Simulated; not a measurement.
Reactions of `[F][GaH][SeH]`.

Program: an electronic-structure code. Geometries: PBE0-D4/def2-TZVP. ΔE: electronic, gas phase. CCSD(T)/CBS is the MP2 limit (def2-TZVPP, def2-QZVPP) plus CCSD(T) − MP2 in def2-TZVPP, frozen cores. This one scheme is used for every species. Functionals use def2-TZVPP. def2 core potentials past Kr. For Ga, Hf, Se, Sn outer-core shells are correlated without core-valence functions, which leaves a few kJ/mol of doubt a bond. Scalar relativity is left out up to krypton. One conformer a species, not always the lowest.

```csv
reaction,B2PLYP (kJ/mol)
`[F][GaH][SeH]` + `CO[SiH2]C` → `CO[SiH](C)[SeH]` + `[F][GaH2]`,36
`[F][GaH][SeH]` + `C=[CH][SnH3]` → `C=[CH][GaH][F]` + `[SeH][SnH3]`,9
`[F][GaH][SeH]` + `[SiH3]C1=NC1` → `[SeH]C1=NC1` + `[F][GaH][SiH3]`,123
`[F][GaH][SeH]` + `COC(C)(O)F` → `C[O][GaH][SeH]` + `CC(O)(F)F`,28
`[F][GaH][SeH]` + `[F][Hf]([F])([SeH])[SeH]` → `[F][Hf]([SeH])([SeH])[SeH]` + `[F][GaH][F]`,100
`[F][GaH][SeH]` + H₂Se → `[SeH][SeH]` + `[F][GaH2]`,107
`[F][GaH][SeH]` + BH₃ → `[BH2][GaH][F]` + H₂Se,118
`[F][GaH][SeH]` + `O=CC(O)F` → `OC(F)[SeH]` + `O=[CH][GaH][F]`,170
`[F][GaH][SeH]` + `O[SiH](O)F` → `O[Si](O)(F)[SeH]` + `[F][GaH2]`,57
`[F][GaH][SeH]` + `[NH2][AlH][SiH2]S` → `[F][Ga]([SH])[SeH]` + `[NH2][AlH][SiH3]`,-36
```

Question: Give the CCSD(T)/CBS values in the same order. (An estimate is asked.)

Answer: Computed: 31, 7, 128, 30, 97, 113, 116, 173, 54, -35 kJ/mol.

Largest T1 diagnostic: 0.016, for `O=[CH][GaH][F]`.

Wall-clock times of runs on species here (3 to 13 atoms): PBE0-D4/def2-TZVPP single point (28 runs), 0.45 to 12 s each on 2 to 4 threads, plus one NVIDIA H100 GPU for 3 of the runs; PBE0-D4/def2-TZVP vibrational analysis (25 runs), 3.5 s to 5.5 min each on 2 to 4 threads, plus one NVIDIA H100 GPU for 2 of the runs. They ran on various AMD EPYC, Arm Neoverse and Intel Xeon processors (where recorded). Some hosts and some GPUs were shared with other jobs. The program was a development build.
